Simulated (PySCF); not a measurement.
Isomers of C6H9ClO2Si, one GFN2-xTB conformer each. Single-point energies are computed at PBE0/pcSseg-1 (PySCF, gas phase, no added dispersion term), electronic only.

Question: Rank them by PBE0/pcSseg-1 energy, lowest first (kJ/mol).
A. `[CH3:1][O:2][C:3](=[O:4])[C:5]#[C:6][CH2:7][SiH2:8][CH2:9][Cl:10]` with C1–O2–C3–O4 0°, C6–C7–Si8–C9 55°, C7–Si8–C9–Cl10 65°
B. `[CH3:1][C:2]([CH3:3])=[C:4]([CH:5]=[O:6])[C:7](=[O:8])[SiH2:9][Cl:10]` with C2–C4–C5–O6 -160°, C2–C4–C7–O8 -33°, C4–C7–Si9–Cl10 -50°
C. `[CH3:1][O:2][SiH2:3][C:4](=[O:5])[C:6]#[C:7][CH2:8][CH2:9][Cl:10]` with C1–O2–Si3–C4 49°, O2–Si3–C4–O5 -44°, C7–C8–C9–Cl10 179°
D. `[O:1]=[CH:2][O:3][C@@H:4]1[CH:5]=[CH:6][CH2:7][CH2:8][Si@H:9]1[Cl:10]` with O1–C2–O3–C4 1°, C2–O3–C4–C5 125°, O3–C4–C5–C6 -155°, C5–C6–C7–C8 -14°, C6–C7–C8–Si9 48°, C7–C8–Si9–Cl10 -176°
E. `[O:1]=[C:2]([OH:3])[C@@H:4]1[CH:5]=[CH:6][C@H:7]([Cl:8])[C@H:9]1[SiH3:10]` with O1–C2–O3–H -1°, O1–C2–C4–C5 115°, C2–C4–C5–C6 -130°, C5–C6–C7–Cl8 127°, C6–C7–C9–Si10 -136°, C2–C4–C9–C7 132°

Answer: D (0.0), B (96.8), E (111.2), A (257.7), C (279.5).

As drawn, the lowest has a C(=O)–O unit and a C=C bond outside aromatic rings, which the highest lacks; the highest has a C≡C bond and an Si–O bond, which the lowest lacks. GFN2-xTB itself gives, in the same order: 0.0, 76.6, 70.4, 240.3, 176.8. Both levels put the same isomer lowest; measured from each level's own lowest isomer, the values differ by up to 102.7 kJ/mol (CO[SiH2]C(=O)C#CCCCl: 176.8 against 279.5).

Q: Which frontier levels, dipoles and rotational constants go with these structures?

A: 
```tsv
SMILES	HOMO (eV, PBE0/pcSseg-1)	LUMO (eV)	dipole (D)	A, B, C (MHz)
O=CO[C@@H]1C=CCC[Si@H]1Cl	-7.24	-0.20	2.79	1284, 967.4, 618.4
CC(C)=C(C=O)C(=O)[SiH2]Cl	-6.87	-2.54	5.43	1447, 694.1, 606.2
O=C(O)[C@@H]1C=C[C@H](Cl)[C@H]1[SiH3]	-7.74	-0.62	3.25	1230, 710.7, 577.0
COC(=O)C#CC[SiH2]CCl	-7.70	-1.08	2.37	1812, 362.4, 331.6
CO[SiH2]C(=O)C#CCCCl	-7.08	-2.19	1.09	3707, 241.1, 233.1
```

Run times: 5 timed runs behind this (PBE0/pcSseg-1 NMR shielding; inputs of 19 atoms) took 60 s to 2.1 min of wall time each (median 1.9 min), on one thread of various Arm Neoverse and Intel Xeon processors. The hosts were shared with other jobs.
